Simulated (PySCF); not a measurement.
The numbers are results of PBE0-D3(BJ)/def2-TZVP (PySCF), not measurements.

```python
import json, numpy as np
from pyscf import gto, dft
from fastk import lowrank_exchange
atoms = """
C      2.567732     0.093929    -0.369121
C      1.267237     0.046571    -0.261442
C      0.000011     0.000276    -0.156660
C     -1.267220    -0.046132    -0.052008
C     -2.567735    -0.093981     0.055221
H      3.044436     0.603083    -1.200860
H      3.210141    -0.374564     0.369860
H     -3.116082     0.674842     0.590471
H     -3.138525    -0.904029    -0.387829
"""
def scf(charge, spin, dm0=None):
    mol = gto.M(atom=atoms, basis='def2-tzvp', ecp={}, charge=charge, spin=spin, verbose=4, max_memory=1680)
    mf = dft.KS(mol, xc='pbe0').density_fit(auxbasis="def2-universal-jkfit")
    mf.disp = 'd3bj'
    mf.grids.level = 3
    mf.conv_tol = 1e-8
    mf.max_cycle = 60
    mf.kernel(dm0)
    if not mf.converged:
        mf = mf.newton().run(mf.mo_coeff, mf.mo_occ).undo_soscf()
    return mf
mf = scf(0, 0)
lowrank_exchange(mf)  # same exchange matrices as the stock routine, built faster for response steps
e, occ = np.ravel(mf.mo_energy), np.ravel(mf.mo_occ)
ev = 27.211386245988
occupied, empty = np.sort(e[occ > 0]) * ev, np.sort(e[occ == 0]) * ev
print("highest occupied levels (eV):", np.round(occupied[-6:], 3))
print("lowest empty levels (eV):", np.round(empty[:6], 3))
res = dict(converged=bool(mf.converged), energy=mf.e_tot, dispersion=float(mf.get_dispersion()) if mf.do_disp() else 0.0, nlc=bool(mf.do_nlc()), nao=mf.mol.nao, cycles=mf.cycles,
           occupied=occupied[-8:].tolist(), empty=empty[:8].tolist(), dipole=mf.dip_moment().tolist(), s2=float(mf.spin_square()[0]),
           mulliken=mf.mulliken_pop(verbose=3)[1].tolist(), meta_lowdin=mf.mulliken_meta(verbose=3)[1].tolist())
mf.grids = dft.gen_grid.Grids(mf.mol).set(level=1).build()  # coarser grid for the response steps
res["stable_to_uks"] = bool(mf.stability(internal=False, external=True, return_status=True)[3])
json.dump(res, open("result.json", "w"))
```

Output (fastk is a local helper that only speeds up exchange builds; the second block of atomic charges is the meta-Löwdin one):

```
nuclear repulsion = 122.551559116591
number of shells = 71
number of NR pGTOs = 262
number of NR cGTOs = 179
basis = def2-tzvp
ecp = {}

******** <class 'pyscf.df.df_jk.DFRKS'> ********
method = DFRKS
initial guess = minao
damping factor = 0
level_shift factor = 0
DIIS = <class 'pyscf.scf.diis.CDIIS'>
diis_start_cycle = 1
diis_space = 8
diis_damp = 0
SCF conv_tol = 1e-08
SCF conv_tol_grad = None
SCF max_cycles = 60
direct_scf = False
XC library pyscf.dft.libxc version 7.1.2
    S. Lehtola, C. Steigemann, M. J. T. Oliveira, and M. A. L. Marques,  SoftwareX 7, 1–5 (2018)
XC functionals = pbe0
    C. Adamo and V. Barone,  J. Chem. Phys. 110, 6158 (1999)
    M. Ernzerhof and G. E. Scuseria,  J. Chem. Phys. 110, 5029 (1999)
radial grids:
    Treutler-Ahlrichs [JCP 102, 346 (1995); DOI:10.1063/1.469408] (M4) radial grids

becke partition: Becke, JCP 88, 2547 (1988); DOI:10.1063/1.454033
grids dens level: 3
symmetrized grids: False
small_rho_cutoff = 0
Initial guess from minao.
tot grids = 109824
******** <class 'pyscf.df.df.DF'> ********
auxbasis = def2-universal-jkfit
Calc dispersion correction with DFTD3.
Parameters: xc=pbe0, version=d3bj, atm=False
init E= -193.351886962239
  HOMO = -0.276744544868244  LUMO = -0.118229046928783  gap/eV = 4.31343
cycle= 1 E= -192.611805203359  delta_E= 0.74  |g|= 0.291  |ddm|= 3.63
  HOMO = -0.21719069055995  LUMO = -0.0170377034158064  gap/eV = 5.44644
cycle= 2 E= -192.619616128745  delta_E= -0.00781  |g|= 0.242  |ddm|= 0.532
  HOMO = -0.257579192950834  LUMO = -0.0524471460944933  gap/eV = 5.58193
cycle= 3 E= -192.635390502699  delta_E= -0.0158  |g|= 0.0318  |ddm|= 0.224
  HOMO = -0.256920274315983  LUMO = -0.0516027258466591  gap/eV = 5.58698
cycle= 4 E= -192.635414889592  delta_E= -2.44e-05  |g|= 0.0313  |ddm|= 0.0355
  HOMO = -0.25693342403444  LUMO = -0.0512804326710628  gap/eV = 5.59610
cycle= 5 E= -192.635651488689  delta_E= -0.000237  |g|= 0.00536  |ddm|= 0.0204
  HOMO = -0.25664439942279  LUMO = -0.0509278480195975  gap/eV = 5.59783
cycle= 6 E= -192.635658754652  delta_E= -7.27e-06  |g|= 0.000816  |ddm|= 0.00395
  HOMO = -0.256704488272864  LUMO = -0.0509384226881886  gap/eV = 5.59918
cycle= 7 E= -192.635659041693  delta_E= -2.87e-07  |g|= 0.00016  |ddm|= 0.00133
  HOMO = -0.256706194182881  LUMO = -0.0509321431163332  gap/eV = 5.59940
cycle= 8 E= -192.635659048437  delta_E= -6.74e-09  |g|= 1.41e-05  |ddm|= 0.000173
  HOMO = -0.256706301824781  LUMO = -0.0509320549850159  gap/eV = 5.59940
Extra cycle  E= -192.635659048388  delta_E= 4.81e-11  |g|= 1.91e-05  |ddm|= 2.39e-05
converged SCF energy = -192.635659048388
highest occupied levels (eV): [-12.819 -12.819 -10.024 -10.023  -6.987  -6.985]
lowest empty levels (eV): [-1.386 -1.384  1.913  1.974  2.999  3.   ]
Calc dispersion correction with DFTD3.
Parameters: xc=pbe0, version=d3bj, atm=False
Dipole moment(X, Y, Z, Debye):  0.00005, -0.00050, -0.00049
 ** Mulliken atomic charges  **
charge of    0C =     -0.31730
charge of    1C =      0.01658
charge of    2C =     -0.03398
charge of    3C =      0.01656
charge of    4C =     -0.31730
charge of    5H =      0.15886
charge of    6H =      0.15886
charge of    7H =      0.15886
charge of    8H =      0.15885
 ** Mulliken atomic charges  **
charge of    0C =     -0.29423
charge of    1C =      0.03563
charge of    2C =     -0.09228
charge of    3C =      0.03562
charge of    4C =     -0.29424
charge of    5H =      0.15237
charge of    6H =      0.15237
charge of    7H =      0.15237
charge of    8H =      0.15237
tot grids = 35792
rhf_real2complex: lowest eigs of H = [0.13339047 0.15187982 0.15262756]
<class 'pyscf.df.df_jk.DFRKS'> wavefunction is stable in the real -> complex stability analysis
rhf_external: lowest eigs of H = [0.04284276 0.06259668 0.12105984]
<class 'pyscf.df.df_jk.DFRKS'> wavefunction is stable in the RHF/RKS -> UHF/UKS stability analysis
```

Cost: roughly 50 core-seconds.
